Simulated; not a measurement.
Problem. Coherent X-ray form factor from a spherical all-electron density. All-electron calculation, scalar-relativistic Kohn-Sham, PBE, spin-polarised, spherical densities, point nucleus. Program: a radial shooting solver on a logarithmic mesh with Libxc functionals.

sin(theta)/lambda (1/angstrom)  f0 (electrons)
0.05                                    95.778
0.1                                     92.567
0.15                                    88.241
0.2                                     83.466
0.25                                    78.638
0.3                                     74.002
0.4                                     65.778
0.5                                     59.041
0.6                                     53.488
0.8                                     44.787
1                                       38.267
1.25                                    32.025
1.5                                     27.000
2                                       19.536

The species is in the configuration that NIST lists as its ground one. Which atom or ion scatters so?

Solution. The californium ion Cf+, [Rn] 5f10 7s1. Extrapolating in s^2 from the first two rows gives f0(0) = 96.8, near the electron count 97; among species with that count, the fall with angle is slower the higher Z, and the table is that of Z = 98; from so few rows the species is fixed only to a neighbour or two.

Run time: the run behind this took 0.39 s of wall time on one thread (processor not recorded).
